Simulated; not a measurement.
Results of a calculation; reference values are marked as such.
Mt, configuration [Rn] 5f14 6d7 7s2 (a chosen configuration; the ground configuration is not known).

Code: a radial shooting solver on a logarithmic mesh with Libxc functionals. Model: scalar-relativistic Kohn-Sham, BLYP, spin-polarised, spherical densities, finite nucleus; open shells are filled with parallel spins first (spin-orbit coupling, left out, can overturn this in heavy ions); Fermi nuclear charge, rms radius 6.02 fm (estimated from 0.836 A^(1/3) + 0.57 fm).

Energy parts (hartree):
part                        energy
total                  -43590.9489
kinetic                 56381.6111
electron-nucleus      -114997.3559
Hartree                 15674.0163
exchange-correlation     -649.2205

Orbitals (lengths in bohr, moments of r in powers of bohr; <r^-3> diverges for s and p1/2; r(90%) holds 90 % of the orbital's charge):
orbital  occ.  eigenvalue (hartree)  r(90%)  <r^-3>   <1/r>
1s down     1             -6559.116  0.0196       -   174.5
1s up       1             -6559.116  0.0196       -   174.5
2s up       1             -1317.310  0.0685       -   41.22
2s down     1             -1317.307  0.0685       -   41.22
2p up       3             -1009.028  0.0708  101800   30.22
2p down     3             -1009.025  0.0708  101800   30.22
3s up       1             -350.1348   0.167       -   14.79
3s down     1             -350.1337   0.167       -   14.79
3p up       3             -267.5292   0.182   26480   11.81
3p down     3             -267.5281   0.182   26480   11.81
3d up       5             -214.3394   0.173    2420   10.68
3d down     5             -214.3372   0.173    2420   10.68
4s up       1             -98.22064   0.344       -   6.478
4s down     1             -98.21806   0.344       -   6.478
4p up       3             -71.45769   0.386    7588   5.346
4p down     3             -71.45541   0.386    7588   5.345
4d up       5             -51.20398   0.408   651.5   4.792
4d down     5             -51.20125   0.408   651.5   4.792
4f up       7             -31.96348   0.402   152.6   4.439
4f down     7             -31.96087   0.402   152.6   4.439
5s up       1             -24.58057   0.673       -   3.055
5s down     1             -24.57434   0.673       -   3.055
5p up       3             -15.75061   0.780    2117   2.523
5p down     3             -15.74513   0.780    2116   2.523
5d up       5              -8.48567   0.902   158.3   2.145
5d down     5              -8.48029   0.901   158.3   2.145
6s up       1              -4.11894    1.41       -   1.356
6s down     1              -4.09485    1.41       -   1.361
6p up       3              -1.87241    1.81   383.8   1.037
5f up       7              -1.82979    1.18   25.23   1.677
6p down     3              -1.82789    1.80   389.7   1.043
5f down     7              -1.81836    1.18   25.35   1.682
7s up       1              -0.30901    3.93       -  0.4753
7s down     1              -0.27197    4.09       -  0.4601
6d up       5              -0.23353    3.05   13.92  0.6591
6d down     2              -0.18157    3.19   13.53  0.6475

The highest occupied level is 6d down at -4.941 eV. Spin moment in Bohr magnetons: 3. Summed over all electrons, <r^2> = 82.31 bohr^2, which gives a Langevin (diamagnetic) susceptibility term of -65.2 x 10^-6 cm^3/mol. The density falls to 0.001 e/bohr^3 at r = 4.56 bohr. The electron density at the nucleus is 3.076e+07 e/bohr^3 (large components only). The spin density at the nucleus is 10.00 e/bohr^3 (1s -0.28, 2s -6.20, 3s 2.34, 4s 4.00, 5s -0.08, 6s -88.55, 7s 98.78).

Time and hardware: the run behind this needed 0.36 s of wall time on one thread (processor not recorded).
